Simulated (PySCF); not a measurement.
## Simulated characterisation data

[PySCF: NMR shieldings at PBE0/pcSseg-1/GIAO; structure optimised with GFN2-xTB; one conformer; no relativistic terms; averaged over atoms made equivalent by symmetry, fast rotation or ring inversion; no solvent]

Scale: ¹H (σ = 31.72 ppm) and ¹³C (σ = 186.93 ppm) against TMS (reference shieldings calculated alike). Splittings of carbon signals by F and P are missing where no couplings were computed. Where no couplings were computed, multiplicities follow the n + 1 count of equivalent neighbours, and m marks all less simple cases (inequivalent or close neighbours, rings, F or P nearby). Shifts are as computed. Against solution values, carbons near 30 ppm lie about +3 ppm off and those near 130 ppm about +5 ppm (rms about the fit 2.1 ppm; single classes can miss by 10 ppm). Of 1328 compounds with measured shifts, 309 miss one by over three times the rms of a fit or turn the order of signals round; such compounds aren't used in these exercises. Signals without a measured value on file couldn't be tested in this way; 1H shifts scatter by 0.2 ppm about their fit, and single ones miss by 0.5 ppm.

**1.** SMILES CCC(=O)O[SiH2]C#N, C4H7NO2Si. ¹H NMR (500 MHz, computed): δ 4.95 (s, 2H), 2.52 (q, 2H), 1.23 (t, 3H). ¹³C{¹H} NMR (computed): δ 179.9 (C), 123.0 (C), 31.8 (CH2), 10.7 (CH3).

**2.** `CCC1=CCCO1`, C6H10O. ¹H NMR (500 MHz, computed): δ 4.63 (t, 1H), 4.53 (m, 2H), 2.88 (m, 2H), 2.11 (q, 2H), 1.12 (t, 3H). ¹³C{¹H} NMR (computed): δ 170.6, 96.2, 71.4, 35.0, 26.4, 17.2.

**3.** `COc1cc(F)cc[n+]1[O-]`, C6H6FNO2. ¹H NMR (500 MHz, computed): δ 8.19 (m, 1H), 6.63 (m, 1H), 6.62 (m, 1H), 4.89 (s, 3H). ¹³C{¹H} NMR (computed): δ 167.6 (C), 164.2 (C), 147.6 (CH), 111.2 (CH), 109.1 (CH), 61.9 (CH3).

**4.** `InChI=1S/C4H3F5O/c5-3(6)10-2-1-4(7,8)9/h1-3H/b2-1-`. ¹H NMR (500 MHz, computed): δ 6.55 (m, 1H), 6.48 (m, 1H), 5.35 (m, 1H). ¹³C{¹H} NMR (computed): δ 153.7, 131.0, 126.3, 110.7.

Cost: 4 timed runs behind this (PBE0/pcSseg-1 NMR shielding; inputs of 13 to 17 atoms) took 19 to 51 s of wall time each, on one thread of various Arm Neoverse and Intel Xeon processors (where recorded). Some hosts were shared, so the times are rough.
